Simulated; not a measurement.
Isolated molecules relaxed with PBE0-D4/def2-TZVP; ΔE leaves out vibrations. CCSD(T)/CBS adds triple-zeta CCSD(T) − MP2 to the extrapolated MP2 energy (def2 sets, frozen cores). DFT in def2-TZVPP. One conformer a species, not always the lowest.

Consider the formal exchange of groups at the Si–S bond: `C[SiH2]SB(O)O` + `BB` → `BB[SiH2]C` + `OB(O)S`.

CCSD(T)/CBS gives +18.6 kcal/mol.

(1) Another level gave +18.9 kcal/mol. Which?
A. SCS-MP2/def2-TZVPP
B. PBE0/def2-TZVPP
C. CCSD(T)/def2-TZVPP
D. ωB97M-V/def2-TZVPP

Largest T1 diagnostic among the species: 0.013.

Results:

(1) D. ωB97M-V 18.9, PBE0 15.9, CCSD(T)/def2-TZVPP 17.9, SCS-MP2/def2-TZVPP 20.1 kcal/mol.

The D4 term adds +1.6 kcal/mol with B3LYP and +0.9 kcal/mol with PBE0; it sums over pairs of atoms, weighted by their polarisabilities, and B3LYP, whose exchange is more repulsive, gets the larger term. From PBE to PBE0 (25 % exact exchange), in def2-TZVPP and without D4, ΔE moves by +1.8 kcal/mol.

B3LYP here is the variant with VWN-RPA as its local correlation; programs differ in this.

CCSD(T)/CBS has its own doubt, a few kJ/mol and more with outer-core shells, so smaller differences from it don't rank the levels.

Wall-clock times of runs on species here (6 to 13 atoms): PBE0-D4/def2-TZVPP single point (4 runs), 0.75 to 4.3 s each on 2 threads, plus one NVIDIA H100 GPU for one of the runs; PBE0-D4/def2-TZVP vibrational analysis (3 runs), 17 s to 3.5 min each on 2 threads. They ran on AMD EPYC 7R13 or Arm Neoverse V1 (where recorded). Some hosts and some GPUs were shared, and the program was a development build.
